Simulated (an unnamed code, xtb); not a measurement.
One start relaxed at several levels (xtb for GFN2-xTB, else the unnamed code in def2-TZVP; the unnamed code runs unrestricted): Al3Si, start arrangement: zigzag chain, atoms in the order Al-Si-Al-Al.

```xyz
4

Al    -0.8905    -2.3714    -1.6688
Si    -0.3370    -0.2307    -1.0701
Al     0.3370     0.2307     1.0701
Al     0.8905     2.3714     1.6688
```
Charge 0, spin multiplicity 2.

Bonds are judged by distance (1.2 times the sum of covalent radii, 1.32 for bridging hydrogen, 1.5 where pieces are held stiffly; atoms across a flat four-ring of two O, N, S or halogen bridges, and doubly bridged s-block atoms, are not joined).

The multiplicity alone is fixed; the levels may sit in different spatial states.

| level | first stationary point | lowering from it (kcal/mol) | final structure | point group | Al–Al bonds (Å) | Al–Si bonds (Å) | lowest mode (cm⁻¹) | rough cost (core-s, shared machine) |
|---|---|---|---|---|---|---|---|---|
| GFN2-xTB | minimum | 0.0 | network as at the start; a linear chain Al–Si–Al–Al | C∞v | 2.571 | 2.399 to 2.417 | 34 | - |
| PBE-D3(BJ) | minimum | 0.0 | planar, 5 bonds (2 Al with 2 neighbours, 1 Al with 3 neighbours, 1 Si with 3 neighbours) | C2v | 2.566 to 2.567 | 2.403 to 2.742 | 93 | 500 |

The multiplicity was held at 2; other spin states were not compared, and one may lie lower.
GFN2-xTB: Another start of this set ends 5.12 kcal/mol lower at this level (planar, 5 bonds (1 Al with 2 neighbours, 2 Al with 3 neighbours, 1 Si with 2 neighbours); C2v).
GFN2-xTB: This xTB method has no spin polarisation; the multiplicity only sets the occupations.
PBE-D3(BJ): At the end point <S²> = 0.76.
